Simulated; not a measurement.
Reactions of CH6AlB, SMILES `B[CH2][AlH2]`.

Calculated with an electronic-structure code (gas phase, PBE0-D4/def2-TZVP geometries, no zero-point term in ΔE). CCSD(T)/CBS adds triple-zeta CCSD(T) − MP2 to the extrapolated MP2 energy (def2 sets, frozen cores). This one scheme is used for every species, atoms too. DFT in def2-TZVPP. B3LYP here is the variant with VWN-RPA as its local correlation; programs differ in this. No spin–orbit coupling; open shells (•) take unrestricted orbitals. Spin–orbit coupling would lower the free atoms: a little for Al, B, C. One conformer a species, not always the lowest. Close contacts that the SMILES don't draw, and that count in the energies: O···B 1.68 Å in `BCO`; H···Al 1.86 Å in `N[SiH2]B[CH2][AlH2]`; H···Al 1.92 Å in `B[S][Al]([F])[F]`.

| reaction | B2PLYP (kJ/mol) | B3LYP-D4 (kJ/mol) | PBE0-D4 (kJ/mol) | CCSD(T)/CBS(def2) (kJ/mol) |
| --- | --- | --- | --- | --- |
| `B[CH2][AlH2]` + `O=C(O)O[SiH3]` → `O=[C]([AlH2])O[SiH3]` + `BCO` | 147 | 148 | 155 | 145 |
| `B[CH2][AlH2]` → Al• + B• + C• + 6 H• | 2899 | 2932 | 2916 | 2917 |
| `B[CH2][AlH2]` + `O=CO[SiH3]` → `O=[C]([AlH2])O[SiH3]` + `BC` | 41 | 39 | 47 | 43 |
| `B[CH2][AlH2]` + `B[SiH2]N` → `N[SiH2]B[CH2][AlH2]` + BH₃ | -23 | -28 | -42 | -34 |
| `B[CH2][AlH2]` + `[SiH3]O[SiH2]O[SiH3]` → `[AlH2][SiH2]O[SiH3]` + `BCO[SiH3]` | 278 | 271 | 262 | 282 |
| `B[CH2][AlH2]` + `[F][Al]([F])[SH]` → `B[S][Al]([F])[F]` + `[CH3][AlH2]` | -50 | -47 | -57 | -56 |
| `B[CH2][AlH2]` + `NB(O)Cl` → `BOB(N)Cl` + `[CH3][AlH2]` | -83 | -83 | -72 | -78 |

Largest T1 diagnostic: 0.018, for Al•.

Wall-clock times of runs on species here (4 to 14 atoms): PBE0-D4/def2-TZVPP single point (17 runs), 0.45 to 6 s each; B3LYP-D4/def2-TZVPP single point (17 runs), 0.55 to 8.5 s each; CCSD(T)/def2-TZVPP single point (17 runs), 0.85 s to 14 min each; PBE0-D4/def2-TZVP vibrational analysis (14 runs), 3.5 s to 4.2 min each. They ran on 2 to 4 threads of various Arm Neoverse and Intel Xeon processors (where recorded). Some hosts were shared, and the program was a development build.
